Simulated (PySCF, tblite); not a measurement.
Isomers of C7H8NSi (doublet state), one GFN2-xTB conformer each. Single-point energies are computed at B3LYP/pcH-1 (PySCF, gas phase, no added dispersion term), electronic only. GFN2-xTB treats the open shell by occupation alone, and not every SCF solution was tested for stability.

```csv
SMILES,GFN2-xTB relative energy (kJ/mol)
[H]/N=C/c1cccc([SiH2])c1,26.7
C=Nc1ccccc1[SiH2],0.0
```

Conformers: `[H]/[N:1]=[CH:2]/[c:3]1[cH:4][cH:5][cH:6][c:7]([SiH2:8])[cH:9]1` (doublet state) with N1–C2–C3–C4 -178°; `[CH2:1]=[N:2][c:3]1[cH:4][cH:5][cH:6][cH:7][c:8]1[SiH2:9]` (doublet state) with C1–N2–C3–C4 -23°.

Problem. What does B3LYP/pcH-1 give for the same structures?

Solution. 
```json
{"SMILES": "[H]/N=C/c1cccc([SiH2])c1", "B3LYP/pcH-1 E (Eh)": "-615.76567", "B3LYP/pcH-1 (kJ/mol)": "0.0", "GFN2-xTB (kJ/mol)": "26.7", "point group": "near Cs"}
{"SMILES": "C=Nc1ccccc1[SiH2]", "B3LYP/pcH-1 E (Eh)": "-615.75216", "B3LYP/pcH-1 (kJ/mol)": "35.5", "GFN2-xTB (kJ/mol)": "0.0", "point group": "C1"}
```

GFN2-xTB puts C=Nc1ccccc1[SiH2] lowest instead. As drawn, the lower has an N–H bond, which the higher lacks.

Problem. What happens when harmonic zero-point energies from GFN2-xTB frequencies are added?

Solution. 
| SMILES | ZPE (kJ/mol) | electronic (kJ/mol) | with ZPE (kJ/mol) |
| --- | --- | --- | --- |
| [H]/N=C/c1cccc([SiH2])c1 | 321.1 | 0.0 | 0.0 |
| C=Nc1ccccc1[SiH2] | 319.1 | 35.5 | 33.4 |

The zero-point energies span 2.0 kJ/mol. The order is unchanged.

Wall-clock times with 17 atoms in the input: PySCF (2 runs), 2.3 to 4.1 min each. They ran on one thread of AMD EPYC or Arm Neoverse V2. The times give a sense of scale. The hosts were shared with other jobs, which can slow a run.
